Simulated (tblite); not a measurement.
**Question.** Write a Z-matrix for `C=C1C=CC(C=S)=C1` as optimised with GFN2-xTB.

**Answer.** 
Z-matrix in Å and degrees, rows numbered from 1:
```
C 
C   1  1.3387
C   2  1.4646  1  127.29
C   3  1.3397  2  108.70  1  -179.97
C   4  1.4681  3  108.95  2    -0.00
C   5  1.4179  4  125.46  3  -179.99
S   6  1.6343  5  124.63  4    -0.01
C   5  1.3678  4  108.07  3    -0.01
H   1  1.0773  2  121.53  3     0.01
H   1  1.0775  2  121.51  3   179.98
H   3  1.0736  2  123.50  1     0.03
H   4  1.0738  3  128.10  2  -179.98
H   6  1.0872  5  116.70  4  -179.99
H   8  1.0741  2  124.59  1    -0.06
```

The C–C distances run from 1.339 Å (C1=C2, drawn double) to 1.468 Å (C4–C5, drawn single), a spread of 0.129 Å. Of the pairs four or more bonds apart, S7···H12 is among the closest relative to their van der Waals radii: 2.93 Å, 98 % of the sum of Bondi's values. The 5-membered ring C2–C3–C4–C5–C8 has internal angles of 105.9° to 109.0°; it is planar, 0.00 Å rms from its mean plane, widest ring torsion 0°. The 8 heavy atoms lie in one plane (0.000 Å rms).

The geometry is computed with GFN2-xTB (gas phase).

Point group: Cs (every atom within 0.08 Å of its image). Its GFN2-xTB frequencies are all real (lowest 68 cm⁻¹). One conformer, not necessarily the lowest (C4–C5–C6–S7 0°). 3 starts were optimised and ended at 0.00, 0.00 and 0.14 kcal/mol (GFN2-xTB); the lowest of these is shown.

Wall-clock times with 14 atoms in the input: GFN2-xTB geometry optimisation, 0.11 s; GFN2-xTB harmonic vibrations run, 0.36 s. They ran on one thread of Arm Neoverse V2. The times give a sense of scale, and aren't a controlled comparison. The hosts were shared with other jobs.
